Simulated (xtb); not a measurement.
xtb input (GFN2-xTB):

```bash
xtb mol.xyz --gfn 2 --ohess tight --chrg -1 --uhf 0
```
mol.xyz:
```
17

C      2.51947984     0.29474523     0.67777871
C      1.28078191     0.66204749    -0.05915536
C      0.32343831    -0.51095414    -0.28450073
C     -0.88868872    -0.13062164    -1.07489460
C     -2.11416791    -0.09340180    -0.56233218
C     -2.67527462    -0.38836102     0.75466945
H      3.18032002     1.12402068     0.82221154
H      2.29631705    -0.13747609     1.71217022
H      3.09857365    -0.51706390     0.11222389
H      0.69584244     1.42363753     0.55338072
H      1.53931979     1.11996397    -1.00533503
H      0.10760246    -1.04245056     0.63645270
H      0.84142336    -1.30110478    -0.84390250
H     -0.71916529     0.08520021    -2.09068010
H     -2.92041844     0.23165256    -1.29564505
H     -3.22841559     0.48731166     1.15227306
H     -3.32148790    -1.21545591     0.76838562
```

End of the output:

```
   ------------------------------------------------------------------------
    298.15    0.912951E-02    0.155491E+00    0.411618E-01    0.114329E+00
   ------------------------------------------------------------------------

         :::::::::::::::::::::::::::::::::::::::::::::::::::::
         ::                  THERMODYNAMIC                  ::
         :::::::::::::::::::::::::::::::::::::::::::::::::::::
         :: total free energy         -18.437103322080 Eh   ::
         ::.................................................::
         :: total energy              -18.551432420246 Eh   ::
         :: zero point energy           0.146361417274 Eh   ::
         :: G(RRHO) w/o ZPVE           -0.032032319108 Eh   ::
         :: G(RRHO) contrib.            0.114329098166 Eh   ::
         :::::::::::::::::::::::::::::::::::::::::::::::::::::

optimized geometry written to: xtbopt.xyz

           -------------------------------------------------
          | TOTAL ENERGY              -18.551432420246 Eh   |
          | TOTAL ENTHALPY            -18.395941490048 Eh   |
          | TOTAL FREE ENERGY         -18.437103322080 Eh   |
          | GRADIENT NORM               0.000172742516 Eh/α |
          | HOMO-LUMO GAP               3.859110625670 eV   |
           -------------------------------------------------

------------------------------------------------------------------------
------------------------------------------------------------------------
 total:
 SCF:
 ANC optimizer:
 analytical hessian:
```
